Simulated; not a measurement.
Reactions of `Cl[Si](Cl)(Cl)[TeH]`.

Calculated with an electronic-structure code (gas phase, PBE0-D4/def2-TZVP geometries, no zero-point term in ΔE). CCSD(T)/CBS is the MP2 limit (def2-TZVPP, def2-QZVPP) plus CCSD(T) − MP2 in def2-TZVPP, frozen cores. This one scheme is used for every species. def2 core potentials past Kr. For As, Te outer-core shells are correlated without core-valence functions, which leaves a few kJ/mol of doubt a bond. Scalar relativity is left out up to krypton. Each species was taken in one conformer, which may not be the lowest.

**Question.** Order these by ΔE at CCSD(T)/CBS, lowest first. (An estimate is asked.)
A. `Cl[Si](Cl)(Cl)[TeH]` + `CC(O)O` → `CC(O)(O)[TeH]` + trichlorosilane
B. `Cl[Si](Cl)(Cl)[TeH]` + `C=[CH][AlH][CH2][SiH3]` → `[SiH3][CH2][AlH][TeH]` + `C=C[Si](Cl)(Cl)Cl`
C. `Cl[Si](Cl)(Cl)[TeH]` + `BO` → `OB[TeH]` + trichlorosilane
D. `Cl[Si](Cl)(Cl)[TeH]` + `N=C=O` → `O=C=N[Si](Cl)(Cl)Cl` + H₂Te
E. `Cl[Si](Cl)(Cl)[TeH]` + `N[AsH2]` → `N[AsH][TeH]` + trichlorosilane

**Answer.** B (-80.4 kJ/mol), D (-34.0 kJ/mol), E (-11.0 kJ/mol), C (+4.8 kJ/mol), A (+101.4 kJ/mol).

Largest T1 diagnostic: 0.018, for `N=C=O`.

Wall times of runs on species here (3 to 14 atoms): PBE0-D4/def2-TZVPP single point (14 runs), 0.25 to 6.5 s each; PBE0-D4/def2-TZVP vibrational analysis (12 runs), 1.5 s to 3.1 min each. They ran on 2 to 4 threads of various Arm Neoverse and Intel Xeon processors (where recorded). Some hosts were shared, and the program was a development build.
